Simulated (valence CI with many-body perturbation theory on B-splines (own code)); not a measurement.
## Bk⁸⁴⁺: calculated level list

Level of theory: relativistic CI+MBPT: three valence electrons over a frozen Dirac-Fock core [Ne], a basis of 11 s, 11 p, 10 d, 8 f, 5 g, 2 h functions for each j, with the one-electron correlation potential Σ1, the two-electron term Σ2, the three-electron term Σ3, Breit, model QED; selected CI, second order for the rest, scaled by the run's own slope (own B-spline code, finite nucleus).

The last digits are not significant, and no measured levels were compared; by estimate large intervals hold to a few tenths of a per cent, small ones and those within an open d or f shell to about a per cent.

Levels 1 to 45 of 157, with energies above the lowest level, (3s^2 3p1/2) J=1/2. "Leading %" is the weight of the configuration and term that name the level; weights of strongly mixed levels are sums over their largest components and can fall short. In the jj column 3d3/2^4 stands for four electrons in 3d with j = 3/2. Lifetimes count E1, E2, E3, M1 and M2 decay at the calculated energies, and are blank where another channel may lead or the interval is too uncertain; long ones can be off by a factor of two.

```
No.  Configuration  Term    J  E (eV)  Leading %  Lifetime                Leading jj      g
  1          3s²3p   ²P°  1/2     0.0        100                  3s^2 3p1/2 (100 %)  0.629
  2          3s3p²    ⁴P  1/2   266.7         47   11.8 ps        3s 3p1/2^2 (100 %)  2.013
  3          3s²3p   ²P°  3/2  1384.0         99   40.3 ps         3s^2 3p3/2 (99 %)  1.309
  4          3s3p²    ⁴P  3/2  1604.4         86   4.40 ps     3s 3p1/2 3p3/2 (98 %)  1.585
  5          3s3p²    ²D  5/2  1631.2         65   29.6 ps     3s 3p1/2 3p3/2 (99 %)  1.311
  6          3s3p²    ²D  3/2  1653.3         36    193 fs     3s 3p1/2 3p3/2 (68 %)  0.962
  7          3s3p²    ²P  1/2  1674.3         68   26.7 fs    3s 3p1/2 3p3/2 (100 %)  1.293
  8          3s²3d    ²D  3/2  1723.0         66   18.8 fs         3s^2 3d3/2 (66 %)  0.840
  9         3s3p3d   ⁴F°  3/2  1898.4         63   5.85 ps     3s 3p1/2 3d3/2 (90 %)  0.622
 10            3p³   ²P°  3/2  1926.2         31    291 fs      3p1/2^2 3p3/2 (63 %)  1.136
 11         3s3p3d   ⁴F°  5/2  1927.8         37   17.1 ps    3s 3p1/2 3d3/2 (100 %)  0.994
 12         3s3p3d   ⁴D°  1/2  1968.5         53   35.4 fs    3s 3p1/2 3d3/2 (100 %)  0.413
 13         3s3p3d   ⁴D°  3/2  1987.1         23   19.3 fs     3s 3p1/2 3d3/2 (74 %)  1.254
 14          3s²3d    ²D  5/2  1987.2         99    820 fs         3s^2 3d5/2 (99 %)  1.178
 15         3s3p3d   ⁴P°  5/2  2212.9         38    853 fs    3s 3p1/2 3d5/2 (100 %)  1.340
 16          3p²3d    ²D  3/2  2220.2         43   3.43 ps      3p1/2^2 3d3/2 (99 %)  0.770
 17         3s3p3d   ²F°  7/2  2235.5         40    991 fs    3s 3p1/2 3d5/2 (100 %)  1.216
 18         3s3p3d   ²F°  5/2  2249.8         50    908 fs    3s 3p1/2 3d5/2 (100 %)  1.023
 19         3s3p3d   ²P°  3/2  2254.0         39    425 fs     3s 3p1/2 3d5/2 (98 %)  1.113
 20          3p²3d    ²D  5/2  2529.5         36    831 fs      3p1/2^2 3d5/2 (99 %)  1.178
 21          3s3p²    ⁴P  5/2  3003.6         65    111 fs        3s 3p3/2^2 (100 %)  1.432
 22          3s3p²    ²S  1/2  3057.6         67   36.5 fs         3s 3p3/2^2 (99 %)  1.943
 23          3s3p²    ²P  3/2  3067.8         58   18.0 fs         3s 3p3/2^2 (99 %)  1.178
 24            3p³   ²D°  5/2  3281.2         47   89.8 fs     3s 3p3/2 3d3/2 (53 %)  1.190
 25            3p³   ⁴S°  3/2  3295.7         40   33.6 fs      3p1/2 3p3/2^2 (73 %)  1.415
 26         3s3p3d   ⁴P°  1/2  3312.3         72   43.2 fs     3s 3p3/2 3d3/2 (86 %)  2.031
 27         3s3p3d   ⁴D°  3/2  3314.8         37   24.5 fs     3s 3p3/2 3d3/2 (81 %)  1.235
 28            3p³   ²P°  1/2  3322.8         61   34.4 fs      3p1/2 3p3/2^2 (61 %)  0.734
 29         3s3p3d   ²F°  7/2  3322.9         47   48.8 fs     3s 3p3/2 3d3/2 (99 %)  1.189
 30            3p³   ²D°  5/2  3328.5         34   23.0 fs     3s 3p3/2 3d3/2 (65 %)  1.131
 31         3s3p3d   ²D°  3/2  3367.8         55   16.1 fs     3s 3p3/2 3d3/2 (91 %)  1.004
 32         3s3p3d   ²F°  5/2  3382.8         51   13.5 fs     3s 3p3/2 3d3/2 (82 %)  0.992
 33         3s3p3d   ²P°  1/2  3394.9         52   12.5 fs     3s 3p3/2 3d3/2 (75 %)  0.615
 34          3p²3d    ²F  5/2  3562.4         44   76.1 fs  3p1/2 3p3/2 3d3/2 (87 %)  0.944
 35         3s3p3d   ⁴F°  9/2  3567.9        100   80.0 ps    3s 3p3/2 3d5/2 (100 %)  1.308
 36          3p²3d    ⁴F  3/2  3575.6         41   42.6 fs  3p1/2 3p3/2 3d3/2 (97 %)  0.868
 37          3p²3d    ⁴D  1/2  3580.3         80   35.5 fs  3p1/2 3p3/2 3d3/2 (99 %)  0.166
 38          3p²3d    ²G  7/2  3587.6         57   40.1 fs  3p1/2 3p3/2 3d3/2 (99 %)  0.992
 39         3s3p3d   ²D°  5/2  3599.0         44    163 fs     3s 3p3/2 3d5/2 (99 %)  1.333
 40         3s3p3d   ⁴D°  7/2  3609.3         47    412 fs     3s 3p3/2 3d5/2 (99 %)  1.263
 41          3s3d²    ⁴F  3/2  3614.1         32   25.2 fs  3p1/2 3p3/2 3d3/2 (51 %)  0.863
 42         3s3p3d   ²D°  3/2  3616.5         44    204 fs     3s 3p3/2 3d5/2 (98 %)  1.123
 43          3p²3d    ²D  5/2  3618.2         25   28.0 fs  3p1/2 3p3/2 3d3/2 (75 %)  1.086
 44          3p²3d    ²P  1/2  3624.1         27   35.4 fs  3p1/2 3p3/2 3d3/2 (75 %)  1.706
 45         3s3p3d   ²F°  7/2  3639.1         70   29.2 fs    3s 3p3/2 3d5/2 (100 %)  1.183
```

The ionisation energy to 3s² ¹S0 of the next ion comes out as 13299 eV (NIST: 13300 ± 200 eV (theoretical)). All 157 levels together are meant to be complete up to 6636.4 eV.

Cost: the run behind this needed 51 s (wall time) on one thread of Intel Xeon Platinum 8559C (Emerald Rapids). The host was shared with other jobs, which can slow a run.
